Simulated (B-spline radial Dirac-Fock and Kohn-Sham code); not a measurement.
Diagram lines of Cm⁶⁰⁺

System: curium as Cm⁶⁰⁺ in the configuration [Ar] 3d10 4s2 4p6.

The run's input, task.json:

```json
{"items": [{
  "Z": 96,
  "q": 60,
  "cfg": [[1, 0, 2], [2, 0, 2], [2, 1, 6], [3, 0, 2], [3, 1, 6], [3, 2, 10], [4, 0, 2], [4, 1, 6]],
  "A": 247,
  "rrms": 5.8153,
  "do": ["binding"]
}]}
```

Run with: `python xray_run.py task.json out`

The computed values come from a B-spline atomic structure program: multi-electron Dirac-Fock with separately optimised hole states, Breit and Lamb-shift corrections added in first order. A line energy is the difference of two single-hole energies; the list is a selection of electric-dipole transitions between resolved j subshells. Correlation and solid-state effects are left out.

| line | energy (eV) | wavelength (Å) |
| --- | --- | --- |
| K-N3 | 127736.7 | 0.097062 |
| K-N2 | 127351.8 | 0.097356 |
| K-M3 | 123588.9 | 0.10032 |
| K-M2 | 122444.7 | 0.10126 |
| K-L3 | 109281.4 | 0.11345 |
| K-L2 | 104589.0 | 0.11854 |
| L1-N3 | 24018.9 | 0.51620 |
| L1-N2 | 23633.9 | 0.52460 |
| L2-N1 | 22578.5 | 0.54912 |
| L1-M3 | 19871.1 | 0.62394 |
| L2-M4 | 19579.6 | 0.63323 |
| L1-M2 | 18726.9 | 0.66207 |
